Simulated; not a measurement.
`CC(C)(C)[NH][Ga]([Cl])[Cl]` + `CCNCC` → `CC[N](CC)[Ga]([Cl])[Cl]` + `CC(C)(C)N`  (ligand exchange at a Ga–N bond)

Gas-phase electronic energies from the program, PBE0-D4/def2-TZVP geometries. CCSD(T)/CBS adds triple-zeta CCSD(T) − MP2 to the extrapolated MP2 energy (def2 sets, frozen cores). Functionals use def2-TZVPP. For Ga outer-core shells are correlated without core-valence functions, which leaves a few kJ/mol of doubt a bond. Scalar relativity is left out up to krypton. One conformer a species, not always the lowest.

| level | ΔE (eV) |
| --- | --- |
| PBE0 | -0.02 |
| HF/def2-QZVPP | 0.03 |

Q: What does CCSD(T)/CBS give? (Estimate.)

A: The calculation gave: -0.07 eV. The listed levels differ from it by 0.05, 0.10 eV.

Largest T1 diagnostic among the species: 0.012.

In def2-TZVPP, CCSD(T) changes the Hartree–Fock value by −0.10 eV (the triples alone add −0.02 eV) and MP2 changes it by −0.11 eV. Leaving LDA and LC-ωPBE aside and taking each functional with its dispersion term where it has one, the values, not all of them listed here, spread over 0.05 eV, from BLYP-D4 to r2SCAN0-D4.

CCSD(T)/CBS has its own doubt, a few kJ/mol and more with outer-core shells, so smaller differences from it don't rank the levels.

Wall times of runs on species here: CCSD(T)/def2-TZVPP single point (4 runs), 25 s to 18 min each. They ran on 4 threads of AMD EPYC 7R13 or Arm Neoverse V2 (where recorded), plus one NVIDIA H100 GPU for 2 of the runs. Some shared hosts and GPUs; development build.
